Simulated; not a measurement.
Problem. Isoelectronic series with 91 electrons, all held in the configuration [Rn] 5f2 6d1 7s2, which need not be the ground one along the series. All-electron calculation, scalar-relativistic Kohn-Sham, PBE, spin-polarised, spherical densities, finite nucleus; open shells are filled with parallel spins first (spin-orbit coupling, left out, can overturn this in heavy ions); Fermi nuclear charge, rms radius of each element as measured or else 0.836 A^(1/3) + 0.57 fm. Program: a radial shooting solver on a logarithmic mesh with Libxc functionals. Total energies (hartree) and mean radii <r> (bohr) (* marks an orbital that is empty in some or all of the ions):

ion    E (hartree)  5f down*  6d down*   6d up   5f up
Pa     -27190.6171     1.638     3.481   3.260   1.604
Bh16+  -41375.9520    0.6885     1.199   1.196  0.6884
Mc24+  -50166.1839    0.5705    0.9741  0.9725  0.5704

Estimate the row of Es8+.

Solution. E (hartree) -33772.7494; 5f down* 0.8928; 6d down* 1.611; 6d up 1.603; 5f up 0.8924.

Time and hardware: 4 timed runs behind this took 0.36 to 0.39 s of wall time each, on one thread (processor not recorded).
